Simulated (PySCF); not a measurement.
Compound: C₃H₇PSi.
Cartesian coordinates in Å at the PBE0-D3(BJ)/def2-SVP level; atoms count from 1:
```
atom  x, y, z in Å
C1     2.5087    0.3924   -0.2837
C2     1.1478    0.0816    0.1101
C3     0.0041   -0.1797    0.4442
Si4   -1.7216   -0.5512    0.9037
P5    -3.2296    0.2411   -0.5902
H6     2.5242    1.0247   -1.1853
H7     3.0366    0.9323    0.5180
H8     3.0749   -0.5257   -0.5034
H9    -1.9152   -2.0289    0.9954
H10   -2.0381    0.0607    2.2284
H11   -2.5043   -0.2605   -1.7136
H12   -2.6126    1.5284   -0.6536
```

The calculation used PySCF 2.14.0, PBE0-D3(BJ)/def2-SVP geometry optimisation, gas phase.

Masses are those of the commonest isotopes; rigid-rotor values at the optimised geometry. The values belong to one conformer with, in the numbering `[CH3:1][C:2]#[C:3][SiH2:4][PH2:5]`, C3–Si4–P5–H 47° and -47°.

Question: Give the principal moments of inertia and the rotational constants in GHz.

Answer: Ia = 67.62, Ib = 444.06, Ic = 498.17 u·Å²; 505379 MHz·u·Å²/I gives 7474, 1138 and 1014 MHz, that is A = 7.4736, B = 1.1381, C = 1.0145 GHz.

Question: What kind of rotor is it?

Answer: A near-prolate asymmetric top: κ = (2 × 1138 − 7474 − 1014)/(7474 − 1014) = -0.96.

Question: Is it planar, by Δ = Ic − Ia − Ib?

Answer: Not planar: Δ = Ic − Ia − Ib = -13.51 u·Å². For a rigid frame Δ = −2 Σ m c², so Σ m c² = 6.76 u·Å² lies off the ab plane, practically all of it from hydrogen. The atom farthest from that plane is 1.22 Å away.

Question: Give the other two planar moments, Paa and Pbb, and the rms extents of the mass along the axes.

Answer: Paa = Σ m a² = (Ib + Ic − Ia)/2 = 437.30 and Pbb = Σ m b² = (Ia + Ic − Ib)/2 = 60.87 u·Å². With the mass M = 102.01 u, the rms extents √(P/M) along a, b and c are 2.07, 0.77, 0.26 Å.

Question: Which lines would a microwave search look for?

Answer: The dipole components are |μa| = 2.40 D, |μb| = 0.83 D, |μc| = 0.00 D. The squared components, which scale the intensities, stand as 1.00 : 0.12 : 0.00 (a : b : c). Some lines, for components of 0.1 D or more:

```json
{"type": "a", "branch": "Q", "J(Ka,Kc)": "2(1,1) ← 2(1,2)", "MHz": "371", "lower level (cm⁻¹)": "0.423"}
{"type": "a", "branch": "R", "J(Ka,Kc)": "1(0,1) ← 0(0,0)", "MHz": "2153", "lower level (cm⁻¹)": "0.000"}
{"type": "a", "branch": "R", "J(Ka,Kc)": "4(3,1) ← 3(3,0)", "MHz": "8614", "lower level (cm⁻¹)": "2.351"}
{"type": "a", "branch": "R", "J(Ka,Kc)": "5(4,2) ← 4(4,1)", "MHz": "10767", "lower level (cm⁻¹)": "4.132"}
{"type": "a", "branch": "R", "J(Ka,Kc)": "5(1,4) ← 4(1,3)", "MHz": "11064", "lower level (cm⁻¹)": "0.952"}
{"type": "b", "branch": "R", "J(Ka,Kc)": "4(1,4) ← 3(0,3)", "MHz": "14394", "lower level (cm⁻¹)": "0.431"}
{"type": "b", "branch": "Q", "J(Ka,Kc)": "5(2,3) ← 5(1,4)", "MHz": "18335", "lower level (cm⁻¹)": "1.321"}
{"type": "b", "branch": "Q", "J(Ka,Kc)": "2(2,0) ← 2(1,1)", "MHz": "19008", "lower level (cm⁻¹)": "0.435"}
{"type": "b", "branch": "R", "J(Ka,Kc)": "2(2,0) ← 1(1,1)", "MHz": "23561", "lower level (cm⁻¹)": "0.283"}
{"type": "b", "branch": "R", "J(Ka,Kc)": "4(2,3) ← 3(1,2)", "MHz": "27431", "lower level (cm⁻¹)": "0.657"}
{"type": "b", "branch": "Q", "J(Ka,Kc)": "4(3,1) ← 4(2,2)", "MHz": "31966", "lower level (cm⁻¹)": "1.572"}
{"type": "b", "branch": "R", "J(Ka,Kc)": "3(3,0) ← 2(2,1)", "MHz": "38445", "lower level (cm⁻¹)": "1.069"}
{"type": "b", "branch": "Q", "J(Ka,Kc)": "5(4,1) ← 5(3,2)", "MHz": "44775", "lower level (cm⁻¹)": "2.998"}
{"type": "b", "branch": "Q", "J(Ka,Kc)": "4(4,0) ← 4(3,1)", "MHz": "44778", "lower level (cm⁻¹)": "2.639"}
{"type": "b", "branch": "Q", "J(Ka,Kc)": "5(5,0) ← 5(4,1)", "MHz": "57572", "lower level (cm⁻¹)": "4.491"}
{"type": "b", "branch": "Q", "J(Ka,Kc)": "5(5,1) ← 5(4,2)", "MHz": "57572", "lower level (cm⁻¹)": "4.491"}
```

Whether it is a minimum is left open (no frequencies). Zero-point vibration and centrifugal distortion are left out. A rigid rotor knows nothing of internal rotation, which can split or shift real lines.

Time and hardware: the PBE0-D3(BJ)/def2-SVP geometry optimisation behind this (12 atoms in its input) needed 20 s of wall time on one thread of Arm Neoverse V2, with a peak memory of 0.46 GiB. The host was shared with other jobs.
